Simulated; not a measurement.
Problem. Name a neutral molecule of C, Cl, F, Si and H with LUMO energy (PBE/def2-TZVPP) between -2.65 and -2.35 eV and LUMO energy (ωB97M-V/def2-TZVPP) between 0.10 and 0.40 eV (PBE0-D4/def2-TZVP geometry).

Solution. `F[SiH2]C#C[SiH2]Cl` (-2.55 eV, 0.29 eV); `F[SiH](Cl)C#C[SiH2]Cl` (-2.54 eV, 0.33 eV); `C[Si](C)(Cl)/C=C\[Si](F)(F)Cl` (-2.63 eV, 0.36 eV). Other molecules can fit too; these were computed, each in one conformer that needn't be the lowest.

Wall-clock times of runs on species here: PBE0-D4/def2-TZVP vibrational analysis (2 runs), 71 s to 4 min each. They ran on 2 to 4 threads of Intel Xeon Platinum 8259CL (where recorded), plus one NVIDIA H100 GPU for one of the runs. Some shared hosts and GPUs; development build.
